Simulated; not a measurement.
Hs II, 107 electrons, occupied as [Rn] 5f14 6d5 7s2.

Method: Dirac Kohn-Sham, PBE, spin-unpolarised, spherical densities, finite nucleus; open shells fill j = l - 1/2 first; Fermi nuclear charge, rms radius 5.97 fm; computed with a radial shooting solver on a logarithmic mesh with Libxc functionals.

Energy parts (eV):
total: -1166308.23
kinetic: 1601259.04
electron-nucleus: -3170232.38
Hartree: 420420.01
exchange-correlation: -17754.90

Orbitals (lengths in bohr, moments of r in powers of bohr; r(max) is where P^2 peaks):
orbital  occ.  eigenvalue (eV)    r(max)   <1/r>
1s1/2       2        -173481.8  0.005810   169.8
2s1/2       2        -34631.03   0.03715   44.90
2p1/2       2        -33682.23   0.02481   45.29
2p3/2       4        -24850.32   0.03611   27.52
3s1/2       2        -9182.045    0.1064   15.89
3p1/2       2        -8723.313   0.09709   15.89
3p3/2       4        -6606.127    0.1191   11.16
3d3/2       4        -5886.291   0.09031   11.06
3d5/2       6        -5508.016   0.09579   10.30
4s1/2       2        -2567.541    0.2356   6.783
4p1/2       2        -2346.085    0.2300   6.698
4p3/2       4        -1752.025    0.2706   5.086
4d3/2       4        -1405.957    0.2566   4.917
4d5/2       6        -1306.343    0.2673   4.647
4f5/2       6        -851.1368    0.2199   4.427
4f7/2       8        -822.2986    0.2244   4.326
5s1/2       2        -642.2717    0.4722   3.118
5p1/2       2        -545.6453    0.4779   3.013
5p3/2       4        -381.0934    0.5557   2.387
5d3/2       4        -240.1111    0.5785   2.177
5d5/2       6        -216.3605    0.6013   2.066
5f5/2       6         -53.8827    0.6645   1.648
5f7/2       8         -49.3953    0.6781   1.604
6s1/2       2        -112.8303    0.9562   1.346
6p1/2       2         -80.3500     1.014   1.229
6p3/2       4         -49.8721     1.217  0.9581
6d3/2       4         -14.9715     1.528  0.6799
6d5/2       1         -12.8828     1.626  0.6292
7s1/2       2         -15.4269     2.296  0.4851
7p1/2       0          -9.2683     2.723  0.3922
7p3/2       0          -6.5713     3.434  0.3083

The highest occupied level is 6d5/2 at -12.883 eV. The electron density at the nucleus is 2.46e+07 e/bohr^3. Summed over all electrons, <r^2> = 71.43 bohr^2, which gives a Langevin (diamagnetic) susceptibility term of -56.6 x 10^-6 cm^3/mol. The density falls to 0.001 e/bohr^3 at r = 4.31 bohr.

Timing: the calculation behind this took 0.2 s on one thread (processor not recorded).
